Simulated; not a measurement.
Reactions of CH9NSSi2 (`C[SiH](S)N[SiH3]`).

Computed with an electronic-structure code on PBE0-D4/def2-TZVP structures; ΔE is electronic, products minus reactants. CCSD(T)/CBS is the MP2 limit (def2-TZVPP, def2-QZVPP) plus CCSD(T) − MP2 in def2-TZVPP, frozen cores. This one scheme is used for every species. DFT in def2-TZVPP. B3LYP here is the variant with VWN-RPA as its local correlation; programs differ in this. Triplets are unrestricted, without spin–orbit coupling. def2 core potentials past Kr. For Ge, In, Se outer-core shells are correlated without core-valence functions, which leaves a few kJ/mol of doubt a bond. Scalar relativity is left out up to krypton. Each species was taken in one conformer, which may not be the lowest. Close contacts that the SMILES don't draw, and that count in the energies: Al···S 2.52 Å in `C[SiH](S)[SiH2][AlH2]`; H···Al 2.00 Å in `C[SiH]([AlH2])N[SiH3]`.

```tsv
reaction	CCSD(T)/CBS(def2) (kcal/mol)
`C[SiH](S)N[SiH3]` + `[CH3][Ge]([OH])([OH])[OH]` → `C[O][Ge]([CH3])([OH])[OH]` + `[SiH3]N[SiH2]S`	?
`C[SiH](S)N[SiH3]` + `C#C[SiH2][AlH2]` → `C[SiH](S)[SiH2][AlH2]` + `C#CN[SiH3]`	?
`C[SiH](S)N[SiH3]` + H₂Se → `C[SiH](S)[SeH]` + `N[SiH3]`	0.8
`C[SiH](S)N[SiH3]` → `N[SiH2]CS[SiH3]`	?
`C[SiH](S)N[SiH3]` + `[OH][In]([OH])[OH]` → `[OH][In]([OH])[O][SiH3]` + `C[SiH](N)S`	-10.4
`C[SiH](S)N[SiH3]` → `[CH2]` (triplet) + `[SiH3]N[SiH2]S`	115.9
`C[SiH](S)N[SiH3]` + CH₃SH → `CS[SiH](C)S` + `N[SiH3]`	0.6
`C[SiH](S)N[SiH3]` + HCl → `C[SiH](S)Cl` + `N[SiH3]`	-7.7
`C[SiH](S)N[SiH3]` + CH₃NH₂ → `CN[SiH](C)S` + `N[SiH3]`	3.5
`C[SiH](S)N[SiH3]` + `[AlH3]` → `C[SiH]([AlH2])N[SiH3]` + H₂S	15.2
```

Problem. Fill in the missing values. (Estimate.)

Solution. The calculation gave: `C[SiH](S)N[SiH3]` + `[CH3][Ge]([OH])([OH])[OH]` → `C[O][Ge]([CH3])([OH])[OH]` + `[SiH3]N[SiH2]S`: +25.8 kcal/mol; `C[SiH](S)N[SiH3]` + `C#C[SiH2][AlH2]` → `C[SiH](S)[SiH2][AlH2]` + `C#CN[SiH3]`: +25.4 kcal/mol; `C[SiH](S)N[SiH3]` → `N[SiH2]CS[SiH3]`: +30.6 kcal/mol.

Largest T1 diagnostic: 0.017, for `[OH][In]([OH])[OH]`.

Wall times of runs on species here (2 to 15 atoms): PBE0-D4/def2-TZVPP single point (24 runs), 0.2 to 6.5 s each on 2 to 4 threads, plus one NVIDIA H100 GPU for 4 of the runs; CCSD(T)/def2-QZVPP single point (8 runs), 0.95 to 49 s each on 2 to 4 threads, plus one NVIDIA H100 GPU for one of the runs; MP2/def2-QZVPP single point (16 runs), 3.6 to 40 s each on 2 to 4 threads, plus one NVIDIA H100 GPU for 4 of the runs; PBE0-D4/def2-TZVP vibrational analysis (17 runs), 1.5 s to 4.6 min each on 2 to 4 threads. They ran on various AMD EPYC, Arm Neoverse and Intel Xeon processors (where recorded). Some hosts and some GPUs were shared, and the program was a development build.
